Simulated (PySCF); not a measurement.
# Broadened absorption spectrum of C3H5NO2Si2

Compound: C3H5NO2Si2.
InChI=1S/C3H5NO2Si2/c4-1-2-3(5)8-6-7-2/h2H,7-8H2/t2-/m0/s1

The calculation used TDDFT B3LYP/def2-SVPD, vertical, gas phase, core orbitals frozen in the response (PySCF). The structure is a single GFN2-xTB conformer in the gas phase; no vibrational or solvent corrections.

Each state is given a Gaussian of 0.3 eV full width at half maximum, with ε(max) = 2.175×10⁸ f / Δν̃ (Δν̃ the width in cm⁻¹). The cross-section is σ = 3.8235×10⁻²¹ ε cm², given in Mb (10⁻¹⁸ cm²). The width is an assumption, not a result. The curve ends short of the highest state used, and states not computed would add to its high-energy end.

λ (nm), σ (Mb) and a bar:
```
    207.6      10.24 ##############################
    211.9       3.67 ###########
    216.1       1.79 #####
    220.3       3.08 #########
    224.6       5.06 ###############
    228.8       4.61 ##############
    233.1       2.37 #######
    237.3       0.75 ##
    241.5       0.15 
    245.8       0.02 
    250.0       0.00 
    254.3       0.00 
    258.5       0.00 
    262.8       0.00 
    267.0       0.00 
    271.2       0.00 
    275.5       0.00 
    279.7       0.00 
    284.0       0.00 
    288.2       0.00 
    292.4       0.00 
    296.7       0.00 
    300.9       0.00 
    305.2       0.00 
    309.4       0.00 
    313.7       0.00 
    317.9       0.00 
    322.1       0.00 
    326.4       0.00 
    330.6       0.00 
    334.9       0.00 
    339.1       0.00 
    343.3       0.00 
    347.6       0.01 
    351.8       0.01 
    356.1       0.03 
    360.3       0.04 
    364.5       0.06 
    368.8       0.08 
    373.0       0.10 
    377.3       0.11 
    381.5       0.11 
    385.8       0.11 
    390.0       0.09 
    394.2       0.07 
    398.5       0.06 
    402.7       0.04 
    407.0       0.03 
    411.2       0.02 
    415.4       0.01 
    419.7       0.01 
    423.9       0.00 
    428.2       0.00 
    432.4       0.00 
    436.7       0.00 
    440.9       0.00
```

Question: Where are the band maxima, and which computed states make them?

Answer: 380 nm (3.26 eV), ε about 30, made up of S1 (100%); 226 nm (5.48 eV), ε about 1400, made up of S2 (25%) and S3 (75%) (ε in L mol⁻¹ cm⁻¹; maxima over ε = 5, shares over 10%). At its high-energy end, 5.97 eV, the curve is still rising (ε about 2600, from S4, S5 and S6). The states used: S1 3.26 eV (f 0.0003); S2 5.43 eV (f 0.0042); S3 5.50 eV (f 0.011); S4 5.88 eV (f 0.0040); S5 6.09 eV (f 0.036); S6 6.15 eV (f 0.0096); S7 6.36 eV (f 0.0026); S8 6.57 eV (f 0.035).

Question: On this curve, what absorbance would a 10⁻³ mol/L sample give at 355 nm over a 1 cm path?

Answer: 355 nm is 3.493 eV, where ε is about 5.8 L mol⁻¹ cm⁻¹, so A = ε c l ≈ 0.0058 (Beer–Lambert, with the gas-phase spectrum and the assumed width).

Question: What would ε be at 5.48 eV, the highest of these maxima, with half the width (0.15 eV)?

Answer: About 2500 L mol⁻¹ cm⁻¹ against 1370, a factor of about 1.8; a lone state at its own centre would give exactly 2.

Question: Coming from long wavelengths, where does ε first pass 100 L mol⁻¹ cm⁻¹?

Answer: At about 239 nm (5.18 eV), 1.92 eV above S1.

Time and hardware: the TDDFT B3LYP/def2-SVPD run behind this (13 atoms in its input) needed 47 s on one thread of Arm Neoverse V1, with a peak memory of 0.84 GiB. The host was shared, so the time is rough.
